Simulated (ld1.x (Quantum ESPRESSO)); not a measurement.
Cutoff test, americium, TM

- Element: americium
- Generator: ld1.x (Quantum ESPRESSO) 7.5
- Type: norm-conserving Troullier–Martins (Kleinman–Bylander form)
- Functional: BLYP
- Relativity: scalar-relativistic
- Frozen core: [Xe] 4f14 5d10
- Valence charge: 17
- Reference configuration: 5f7 6s2 6p6 6d0 7s0 7p0 (charge +2)
- Partial waves: 6p (bound): rc 1.75 bohr; 6d (bound, empty): rc 3.15 bohr; 5f (bound): rc 1.15 bohr; 6s (bound): rc 2.00 bohr
- Local potential: the s channel
- Core correction: a·sin(br)/r model core inside 1.00 bohr

The pseudo-atom Hamiltonian at the reference potential is diagonalised in spherical Bessel functions j_l(qr) that vanish at 20 bohr, with q² up to the cutoff. All-electron valence levels (Ry): 6p -2.6694, 7p -0.7330, 6d -0.9711, 5f -1.1687, 6s -4.7308, 7s -1.1027.

Question: How do the lowest levels (Ry) of each channel move with the cutoff, and are there ghosts?

Answer:

```json
{"cutoff (Ry)": "8", "p #1": "-2.5713", "p #2": "-0.7238", "d #1": "-0.9610", "d #2": "-0.3819", "f #1": "-0.3405", "f #2": "-0.1885", "s #1": "-4.5395", "s #2": "-1.1591", "Σ f·Δε (mRy)": "6768.9"}
{"cutoff (Ry)": "15", "p #1": "-2.6035", "p #2": "-0.7291", "d #1": "-0.9711", "d #2": "-0.3852", "f #1": "-0.3587", "f #2": "-0.2010", "s #1": "-4.6848", "s #2": "-1.1671", "Σ f·Δε (mRy)": "6158.1"}
{"cutoff (Ry)": "30", "p #1": "-2.6655", "p #2": "-0.7385", "d #1": "-0.9711", "d #2": "-0.3852", "f #1": "-0.3828", "f #2": "-0.2165", "s #1": "-4.7216", "s #2": "-1.1807", "Σ f·Δε (mRy)": "5543.4"}
{"cutoff (Ry)": "45", "p #1": "-2.6673", "p #2": "-0.7388", "d #1": "-0.9711", "d #2": "-0.3852", "f #1": "-0.4433", "f #2": "-0.2455", "s #1": "-4.7302", "s #2": "-1.1814", "Σ f·Δε (mRy)": "5092.2"}
{"cutoff (Ry)": "70", "p #1": "-2.6693", "p #2": "-0.7392", "d #1": "-0.9711", "d #2": "-0.3852", "f #1": "-0.8192", "f #2": "-0.2965", "s #1": "-4.7308", "s #2": "-1.1818", "Σ f·Δε (mRy)": "2447.3"}
{"cutoff (Ry)": "100", "p #1": "-2.6695", "p #2": "-0.7392", "d #1": "-0.9711", "d #2": "-0.3852", "f #1": "-1.1131", "f #2": "-0.3074", "s #1": "-4.7309", "s #2": "-1.1819", "Σ f·Δε (mRy)": "389.3"}
{"cutoff (Ry)": "160", "p #1": "-2.6695", "p #2": "-0.7392", "d #1": "-0.9711", "d #2": "-0.3852", "f #1": "-1.1683", "f #2": "-0.3088", "s #1": "-4.7309", "s #2": "-1.1819", "Σ f·Δε (mRy)": "2.2"}
{"cutoff (Ry)": "230", "p #1": "-2.6695", "p #2": "-0.7392", "d #1": "-0.9711", "d #2": "-0.3852", "f #1": "-1.1686", "f #2": "-0.3088", "s #1": "-4.7309", "s #2": "-1.1819", "Σ f·Δε (mRy)": "0.3"}
{"cutoff (Ry)": "400", "p #1": "-2.6695", "p #2": "-0.7392", "d #1": "-0.9711", "d #2": "-0.3852", "f #1": "-1.1686", "f #2": "-0.3088", "s #1": "-4.7309", "s #2": "-1.1819", "Σ f·Δε (mRy)": "0.0"}
```

Result: no extra level below or beside the all-electron valence levels (p, d, f, s tested); 10 mRy is reached at 160 Ry and 1 mRy at 180 Ry.

Its largest configuration-test error is +1263 meV.

Cost: the run behind this took 3.5 s on one thread (processor not recorded).
